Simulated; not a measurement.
Computed with an electronic-structure code on PBE0-D4/def2-TZVP structures; ΔE is electronic, products minus reactants. CCSD(T)/CBS adds triple-zeta CCSD(T) − MP2 to the extrapolated MP2 energy (def2 sets, frozen cores). DFT in def2-TZVPP. B3LYP here is the variant with VWN-RPA as its local correlation; programs differ in this. One conformer a species, not always the lowest.

`BB1CC1` + `[SiH3]BOC[SiH3]` → `[SiH3]BB1CC1` + `BOC[SiH3]`  (redistribution)

Q: Is it downhill or uphill in electronic energy at CCSD(T)/CBS, and by how much? (An estimate is asked.)

A: Computed: Downhill: ΔE = -0.26 eV.

Q: What do these levels give: PBE-D4, r2SCAN-D4, PBE0-D4, B3LYP-D4, ωB97M-V, HF/def2-TZVPP, MP2/def2-TZVPP, SCS-MP2/def2-TZVPP, CCSD/def2-TZVPP, CCSD(T)/def2-TZVPP, HF/CBS(def2), MP2/CBS(def2)? (Estimate.)

A: Computed: PBE-D4 -0.28, r2SCAN-D4 -0.29, PBE0-D4 -0.26, B3LYP-D4 -0.27, ωB97M-V -0.24, HF/def2-TZVPP -0.24, MP2/def2-TZVPP -0.28, SCS-MP2/def2-TZVPP -0.26, CCSD/def2-TZVPP -0.25, CCSD(T)/def2-TZVPP -0.26, HF/CBS(def2) -0.24, MP2/CBS(def2) -0.28 eV.

Largest T1 diagnostic among the species: 0.016.

Wall-clock times of runs on species here (10 to 14 atoms): PBE-D4/def2-TZVPP single point (4 runs), 2.4 to 4 s each; CCSD(T)/def2-TZVPP single point (4 runs), 48 s to 18 min each. They ran on 2 to 4 threads of various AMD EPYC and Arm Neoverse processors. The hosts were shared, so the times are rough. The program was a development build.
